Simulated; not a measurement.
Molecular dynamics of H8SO6

Input:

```yaml
crystal:
  lattice:
    - [5.373995, 0.0, 0.0]
    - [0.0, 5.373995, 0.0]
    - [0.0, 0.0, 5.373995]
  atoms:
    - { symbol: O, position: [0.47276805, 0.89753317, 0.90498262] }
    - { symbol: H, position: [0.30460511, 0.87441596, 0.83809546] }
    - { symbol: H, position: [0.54227649, 0.73125528, 0.91368161] }
    - { symbol: O, position: [0.8584498, 0.20399904, 0.2240434] }
    - { symbol: H, position: [0.68400474, 0.19307672, 0.1716372] }
    - { symbol: H, position: [0.95296978, 0.17866579, 0.0637503] }
    - { symbol: O, position: [0.57630812, 0.38152973, 0.69580476] }
    - { symbol: H, position: [0.5811062, 0.19917176, 0.674691] }
    - { symbol: H, position: [0.52816982, 0.44459512, 0.53405932] }
    - { symbol: O, position: [0.08892428, 0.18643046, 0.80447238] }
    - { symbol: H, position: [-0.00443923, 0.3156986, 0.71631612] }
    - { symbol: H, position: [0.25327345, 0.2601157, 0.82261972] }
    - { symbol: S, position: [0.04226354, 0.60606527, 0.27830494] }
    - { symbol: O, position: [0.28712613, 0.49923218, 0.23561593] }
    - { symbol: O, position: [-0.01530529, 0.66130331, 0.53617413] }
basis:
  ecutwfc: 500.0
kpoints:
  mp_grid: { grid: [1, 1, 1] }
hamiltonian:
  xc: r2scan
  dispersion: d3bj
scf:
  occupations: { method: fermi_dirac, width: 0.02 }
  lower_state_search: "off"
md:
  timestep: 0.5
  n_steps: 80
  ensemble: nvt_langevin
  temperature: 400.0
  initial_velocities: maxwell_boltzmann
  seed: 72350
  friction: 0.02
```

Launched with:

```bash
$ dft run input.yaml --threads 1 --pin off --max-ram 3072MiB --backend cpu --events-out ev --progress --plain --runs-dir out
```

It starts from a partly relaxed structure (largest force component 0.82 eV/Å).

Output, in part (step lines):

```
md step     0: t =     0.00 fs  T =   373.3 K  F+E_penalty+E_count = -4444.66271050 eV  E_kin = 0.723856 eV  (10 SCF iters)
md step     1: t =     0.50 fs  T =   364.1 K  F+E_penalty+E_count = -4444.64644715 eV  E_kin = 0.705923 eV  (9 SCF iters)
md step     2: t =     1.00 fs  T =   357.5 K  F+E_penalty+E_count = -4444.61401798 eV  E_kin = 0.693250 eV  (9 SCF iters)
md step     3: t =     1.50 fs  T =   347.3 K  F+E_penalty+E_count = -4444.57647881 eV  E_kin = 0.673402 eV  (8 SCF iters)
md step     4: t =     2.00 fs  T =   330.3 K  F+E_penalty+E_count = -4444.54410255 eV  E_kin = 0.640479 eV  (9 SCF iters)
md step     5: t =     2.50 fs  T =   330.7 K  F+E_penalty+E_count = -4444.52980238 eV  E_kin = 0.641186 eV  (7 SCF iters)
md step     6: t =     3.00 fs  T =   346.9 K  F+E_penalty+E_count = -4444.53201304 eV  E_kin = 0.672546 eV  (6 SCF iters)
md step     7: t =     3.50 fs  T =   386.2 K  F+E_penalty+E_count = -4444.53825933 eV  E_kin = 0.748872 eV  (7 SCF iters)
[... lines left out ...]
md step    80: t =    40.00 fs  T =   354.5 K  F+E_penalty+E_count = -4444.42329857 eV  E_kin = 0.687256 eV  (9 SCF iters)
```

The steps, from the saved trajectory:

```csv
time (fs),T (K),potential energy less start (eV)
0.0,373,0.000
1.0,358,0.049
2.0,330,0.119
3.0,347,0.131
4.0,409,0.125
5.0,406,0.171
6.0,363,0.234
7.0,310,0.274
8.0,324,0.257
9.0,326,0.252
10.0,285,0.307
11.0,285,0.379
12.0,273,0.397
13.0,251,0.411
14.0,228,0.429
15.0,193,0.471
16.0,157,0.512
17.0,157,0.488
18.0,174,0.444
19.0,144,0.463
20.0,109,0.507
21.0,104,0.511
22.0,121,0.500
23.0,143,0.496
24.0,151,0.495
25.0,148,0.484
26.0,174,0.449
27.0,230,0.410
28.0,229,0.416
29.0,228,0.440
30.0,290,0.414
31.0,286,0.429
32.0,305,0.475
33.0,290,0.500
34.0,290,0.480
35.0,326,0.430
36.0,345,0.376
37.0,346,0.359
38.0,340,0.355
39.0,365,0.287
40.0,354,0.239
```

All steps were run. The mean temperature of the second half is 38 % below the set value. A run of 0.04 ps of so small a system gives no equilibrium averages. Limits of this set-up: coarse k mesh.

Mean squared displacements from the first frame to the last, about the centre of mass: O 0.02 Å², H 0.05 Å², S 0.01 Å².

Last frame:

```xyz
15
Lattice="5.3740 0.0000 0.0000 0.0000 5.3740 0.0000 0.0000 0.0000 5.3740" Properties=species:S:1:pos:R:3
O 2.468 4.790 4.891
H 1.599 4.701 4.508
H 2.633 3.867 5.105
O 4.521 0.998 1.218
H 3.532 0.968 1.095
H 4.955 1.001 0.320
O 3.230 2.024 3.860
H 3.108 1.067 3.878
H 2.847 2.294 3.021
O 0.507 1.002 4.369
H -0.041 1.625 3.838
H 1.333 1.456 4.592
S 0.235 3.347 1.437
O 1.504 2.736 1.091
O 0.122 3.546 2.852
```

The run took 12 min on 1 thread of Arm Neoverse V2, with other jobs on the host, peak memory 0.61 GiB.
